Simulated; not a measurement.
Correlation energies from several functionals, in hartree. Species: Be [He] 2s2; N [He] 2s2 2p3; Li2+ 1s1; Cs+ [Xe]; Hg2+ [Xe] 4f14 5d10. Calculated with a radial shooting solver on a logarithmic mesh with Libxc functionals: non-relativistic Kohn-Sham, PBE, spin-polarised, spherical densities, point nucleus. Every spin shell is full or empty, so the densities are truly spherical. Functionals are evaluated on that one density, not self-consistently.

functional,Be,N,Li2+,Cs+,Hg2+
PW92,-0.22437,-0.42616,-0.034134,-5.2404,-8.2430
VWN5,-0.22511,-0.42858,-0.034070,-5.2627,-8.2768
Wigner,-0.18369,-0.26713,0,-2.8925,-4.2436
Chachiyo,-0.21918,-0.41254,-0.033793,-5.1732,-8.1536
PBE,-0.085423,-0.17861,-0.0061611,-2.9490,-4.8577
PW91,-0.094175,-0.19689,-0.0076883,-3.1838,-5.2103
AM05,-0.19651,-0.37988,-0.029805,-4.8891,-7.7715
revTPSS,-0.092460,-0.19172,0,-2.9853,-4.8938
SCAN,-0.083414,-0.18043,0,-2.9371,-4.8763
r2SCAN,-0.083600,-0.18149,0,-2.9562,-4.8896
B95,-0.092817,-0.19051,0,-3.6079,-6.0274
Tao-Mo,-0.064375,-0.15232,0,-2.8514,-4.7501

Run times: 5 timed runs behind this needed 0.1 to 0.39 s of wall time each (median 0.15 s), on one thread (processor not recorded).
